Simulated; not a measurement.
`C=C[SiH2]O[SiH](F)F` + `F[SiH2][SiH](Cl)Cl` → `F[SiH](F)[SiH](Cl)Cl` + `C=C[SiH2]O[SiH2]F`  (redistribution)

Computed with an electronic-structure code on PBE0-D4/def2-TZVP structures; ΔE is electronic, products minus reactants. CBS: MP2 limit from def2 TZ/QZ plus the TZ coupled-cluster correction, frozen cores. This one scheme is used for every species. DFT in def2-TZVPP. Each species was taken in one conformer, which may not be the lowest.

(1) Is it downhill or uphill in electronic energy at CCSD(T)/CBS, and by how much? (An estimate is asked.)

(2) What do these levels give: PBE-D4, ωB97M-V, r2SCAN, CCSD/def2-TZVPP, HF/def2-QZVPP, SCS-MP2/def2-QZVPP? (Best estimate.)

Largest T1 diagnostic among the species: 0.012.

Answers

(1) The calculation gave: Uphill: ΔE = +0.22 eV.

(2) Computed: PBE-D4 0.20, ωB97M-V 0.22, r2SCAN 0.22, CCSD/def2-TZVPP 0.22, HF/def2-QZVPP 0.22, SCS-MP2/def2-QZVPP 0.20 eV.

Wall time of a run on species here: CCSD(T)/def2-QZVPP single point, 3.9 min. It ran on one NVIDIA H100 GPU, with 3 threads (processor not recorded). Shared GPU; development build.
